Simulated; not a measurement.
Values are calculated unless marked as measured or tabulated.
Q: The mean radii <r> (bohr) of the occupied orbitals of an atom or ion are listed with their occupations. Level of theory: Dirac Kohn-Sham, PBE, spin-unpolarised, spherical densities, finite nucleus; Fermi nuclear charge, rms radius of each element as measured or else 0.836 A^(1/3) + 0.57 fm (a radial shooting solver on a logarithmic mesh with Libxc functionals).

orbital      occ.      <r>
1s1/2           2  0.01388
2s1/2           2  0.05750
2p1/2           2  0.04660
2p3/2           4  0.05669
3s1/2           2   0.1496
3p1/2           2   0.1406
3p3/2           4   0.1588
3d3/2           4   0.1370
3d5/2           6   0.1424
4s1/2           2   0.3258
4p1/2           2   0.3242
4p3/2           4   0.3605
4d3/2           4   0.3579
4d5/2           6   0.3688
4f5/2           6   0.3597
4f7/2           8   0.3651
5s1/2           2   0.6831
5p1/2           2   0.7117
5p3/2           4   0.7909
5d3/2           4   0.8914
5d5/2           6   0.9199
6s1/2           2    1.513
6p1/2           2    1.691
6p3/2           4    1.916
5f5/2    0.857143    1.525
5f7/2     1.14286    1.568
6d3/2         0.4    2.750
6d5/2         0.6    2.855

Name the element and its charge. Open shells, if any, are shared by 2j + 1.

A: Z = 91, protactinium, charge +2: Pa2+ in [Rn] 5f2 6d1. The 1s radius gives Z: for a bare nucleus <r> = (2 gamma + 1)/(2Z) with gamma = sqrt(1 - (Z/c)^2), 0.01371 bohr for Z = 91, and screening makes it slightly larger (0.01388 here). The occupations add up to 89, and the charge is Z minus that.

Run time: the calculation behind this took 0.24 s (wall time) on one thread (processor not recorded).
